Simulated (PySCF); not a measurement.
A TDDFT job, as run on `C#[N]->[W](<-[C-]#[O+])(<-[C-]#[O+])(<-[C-]#[O+])(<-[C-]#[O+])<-[C-]#[O+]` (W(NCH)(CO)5).

Method: TDDFT CAM-B3LYP/def2-SVPD, vertical, gas phase, core orbitals frozen in the response, def2 core potentials past Kr in PySCF 2.14.0, density-fitted response routines.

Input of the driver that calls PySCF (job settings, then Cartesian coordinates in Å):

```
{"job": {"kind": "uv", "xc": "CAM-B3LYP", "basis": "def2-SVPD", "ip": true, "nstates": 10}, "charge": 0, "multiplicity": 1}
W      0.0016    -0.0012    -0.3128
N     -0.0015    -0.0093     1.8492
C     -0.0085    -0.0140     3.0042
H     -0.0187    -0.0180     4.0831
C      0.0000     0.0057    -2.3271
O     -0.0014     0.0091    -3.4766
C      2.0675    -0.0183    -0.3328
O      3.2115    -0.0293    -0.3730
C     -2.0642     0.0144    -0.3325
O     -3.2083     0.0235    -0.3709
C      0.0150     2.0642    -0.3184
O      0.0223     3.2086    -0.3443
C     -0.0133    -2.0675    -0.3341
O     -0.0216    -3.2116    -0.3709
```

The driver printed:

```
coarse grid: 73512 points
cycle   1  E = -726.1059901806  dE = -1.098e+01  |g| = 1.312e+00  |ddm| = 1.726e+01
cycle   2  E = -725.4913899402  dE =  6.146e-01  |g| = 2.102e+00  |ddm| = 4.795e+00
cycle   3  E = -726.4885432420  dE = -9.972e-01  |g| = 3.318e-01  |ddm| = 3.532e+00
cycle   4  E = -726.5016615873  dE = -1.312e-02  |g| = 2.028e-01  |ddm| = 4.341e-01
cycle   5  E = -726.5090564580  dE = -7.395e-03  |g| = 6.075e-02  |ddm| = 2.153e-01
cycle   6  E = -726.5098280504  dE = -7.716e-04  |g| = 1.089e-02  |ddm| = 1.002e-01
cycle   7  E = -726.5098582760  dE = -3.023e-05  |g| = 2.922e-03  |ddm| = 3.515e-02
cycle   8  E = -726.5098601630  dE = -1.887e-06  |g| = 1.296e-03  |ddm| = 7.669e-03
final grid: 155248 points
cycle   9  E = -726.5097553172  dE =  2.933e-07  |g| = 2.036e-03  |ddm| = 1.706e-02
cycle  10  E = -726.5097539140  dE =  1.403e-06  |g| = 3.407e-03  |ddm| = 5.592e-03
cycle  11  E = -726.5097561107  dE = -2.197e-06  |g| = 2.857e-04  |ddm| = 3.139e-03
cycle  12  E = -726.5097561280  dE = -1.731e-08  |g| = 6.581e-05  |ddm| = 3.957e-04
cycle  13  E = -726.5097561288  dE = -8.615e-10  |g| = 4.098e-05  |ddm| = 1.308e-04
cycle  14  E = -726.5097561292  dE = -4.086e-10  |g| = 8.636e-06  |ddm| = 9.665e-05
converged SCF energy = -726.5097561292

Static polarisability (au): isotropic 156.581, principal 152.917 153.107 163.719

Singlet excitations
state   eV       nm        f      main configurations
  1   3.2809    377.9   0.01169   H->L 0.80, H-2->L+2 0.12
  2   3.2820    377.8   0.01160   H-1->L 0.80, H-2->L+1 0.12
  3   3.2833    377.6   0.00053   H-2->L 0.80
  4   3.4097    363.6   0.00000   H->L+1 0.35, H-1->L+2 0.33, H-1->L+1 0.10
  5   3.5363    350.6   0.00000   H-1->L+1 0.36, H->L+2 0.35, H-2->L 0.15
  6   3.6408    340.5   0.00000   H-1->L+2 0.48, H->L+1 0.47
  7   3.8300    323.7   0.01860   H->L+2 0.25, H-1->L+1 0.24, H->L+4 0.12
  8   4.0504    306.1   0.00704   H->L+5 0.57, H-2->L+1 0.29
  9   4.0528    305.9   0.00702   H-1->L+5 0.57, H-2->L+2 0.29
 10   4.1106    301.6   0.00000   H->L+3 0.29, H-1->L+4 0.27, H->L+4 0.15

Triplet excitations (Tamm-Dancoff, eV): 2.8610 2.8629 3.1482 3.3420
Vertical ionisation energy (delta-SCF) = 7.7392 eV
Vertical electron affinity (delta-SCF) = 0.2793 eV
```

The SCF starts on a coarse grid; the energy jumps when the final grid takes over, and dE counts afresh there. The run used 298 basis functions and 14 SCF iterations for the ground state.

On AMD EPYC 9R45, one thread, shared host with 96 logical CPUs at a one-minute load of 65, this took 5.3 min wall (grids of density and orbitals included) and 1.9 GiB of memory at its peak.

Isolated species at its PBE0-D3(BJ)/def2-SVP geometry, gas phase. Atoms past krypton carry effective core potentials; spin–orbit coupling is left out.
